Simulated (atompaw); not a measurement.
# What one change does to a pseudopotential (thorium (Th), PAW (atompaw))

| Property | Result |
| --- | --- |
| Element | thorium |
| Generator | atompaw 4.2.0.5 |
| Type | PAW |
| Functional | PBE |
| Relativity | scalar-relativistic |
| Frozen core | [Xe] 4f14 5d10 |
| Valence charge | 12 |
| Reference configuration | 5f0 6s2 6p6 6d2 7s0 7p0 (charge +2) |
| Partial waves | 6s (bound): rc 2.75 bohr; 7s (bound, empty): rc 3.00 bohr; 6p (bound): rc 2.40 bohr; 7p (bound, empty): rc 3.00 bohr; 6d (bound): rc 3.00 bohr; 6d channel at 0.1 Ry: rc 3.00 bohr; 5f (bound, empty): rc 3.00 bohr; 5f channel at 0.35 Ry: rc 2.20 bohr |
| Local potential | bessel scheme, radius 2.80 bohr |
| Core correction | smooth core density matched at 2.95 bohr |
| Augmentation charge | sinc compensation charge, radius 2.50 bohr; PAW radius 3.00 bohr; waves and projectors: custom polynom2 7 10 vanderbiltortho |

Change: local potential ultrasoft scheme with l = 4 at 0 Ry, radius 2.80 bohr.

Cutoffs: the cutoffs (Ry, on a coarse ladder) from which the occupation-weighted sum of valence levels, in a spherical-Bessel basis at the reference potential, stays within 10 and 1 mRy of its value at 400 Ry; they do not see the model core or the augmentation charge, which bear on the density cutoff.

**Question.** What does the change do?

**Answer.** The potential gets neither clearly harder nor softer (25 Ry and 45 Ry → 25 Ry and 45 Ry); the range in which the d phases agree widens (upper end 2.2 → at the end of the scan); the range in which the f phases agree narrows (upper end 2.5 → 1.0); neither file shows a bound ghost.

```csv
quantity,base,changed
"cutoff, loose",25 Ry,25 Ry
"cutoff, tight",45 Ry,45 Ry
bound ghosts,none,none
s: phases at 3.02 bohr within 0.05 rad from the reference energy up to (Ry; the scan ends near 5),-0.8,0.1
p: phases at 3.02 bohr within 0.05 rad from the reference energy up to (Ry; the scan ends near 5),0.2,-0.2
d: phases at 3.02 bohr within 0.05 rad from the reference energy up to (Ry; the scan ends near 5),2.2,to the end of the scan
f: phases at 3.02 bohr within 0.05 rad from the reference energy up to (Ry; the scan ends near 5),2.5,1.0
lowest overlap eigenvalue by channel,"s 0.58, p 0.47, d 0.87, f 1.00","s 0.56, p 0.49, d 0.87, f 1.00"
```

 The cutoffs see the waves, projectors and local potential, not the compensation charge or the core.

Timing: of two timed runs behind this, the shorter needed 11 s of wall time and the longer 12 s, on one thread (processor not recorded).
